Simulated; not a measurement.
One change: `FC(F)(F)C1=CC(C(F)(F)F)=[O+][Ga-]([F])([F])[O]1` becomes `C[B-]1(F)OC(C(F)(F)F)=CC(C(F)(F)F)=[O+]1`.

PBE0-D4/def2-TZVP geometries, multiplicity 1.

Scalar relativity is left out up to krypton.

| property | `FC(F)(F)C1=CC(C(F)(F)F)=[O+][Ga-]([F])([F])[O]1` |
| --- | --- |
| HOMO–LUMO gap (B3LYP/def2-TZVPP) / eV | 4.84 |
| HOMO–LUMO gap (ωB97M-V/def2-TZVPP) / eV | 9.48 |
| HOMO energy (PBE0/def2-TZVPP) / eV | -9.18 |
| HOMO energy (PBE/def2-TZVPP) / eV | -7.96 |
| LUMO energy (PBE/def2-TZVPP) / eV | -4.67 |
| HOMO–LUMO gap (PBE0/def2-TZVPP) / eV | 5.24 |

Give the same properties after the change, and the shifts. (Best estimate.)

The program gave:
```csv
property,`C[B-]1(F)OC(C(F)(F)F)=CC(C(F)(F)F)=[O+]1`,shift
HOMO–LUMO gap (B3LYP/def2-TZVPP) / eV,4.75,-0.09
HOMO–LUMO gap (ωB97M-V/def2-TZVPP) / eV,9.46,-0.02
HOMO energy (PBE0/def2-TZVPP) / eV,-8.78,0.40
HOMO energy (PBE/def2-TZVPP) / eV,-7.51,0.45
LUMO energy (PBE/def2-TZVPP) / eV,-4.39,0.28
HOMO–LUMO gap (PBE0/def2-TZVPP) / eV,5.16,-0.08
```

With PBE0 the HOMO rises by 0.40 eV and the LUMO rises by 0.31 eV, so the gap narrows by about 0.09 eV. PBE moves the HOMO by 0.45 eV and ωB97M-V by 0.34 eV.

B3LYP here is the variant with VWN-RPA as its local correlation; programs differ in this.

Wall-clock times of runs on species here (17 to 20 atoms): PBE0-D4/def2-TZVPP single point (2 runs), 5.5 to 7 s each; wB97M-V/def2-TZVPP single point (2 runs), 6.5 s each; B97M-V/def2-TZVPP single point (2 runs), 7.5 s each; PBE0-D4/def2-TZVP relaxation (2 runs), 41 s to 1.7 min each. They ran on one NVIDIA H100 GPU, with 11 threads of AMD EPYC 7R13. The hosts were shared, and the program was a development build.
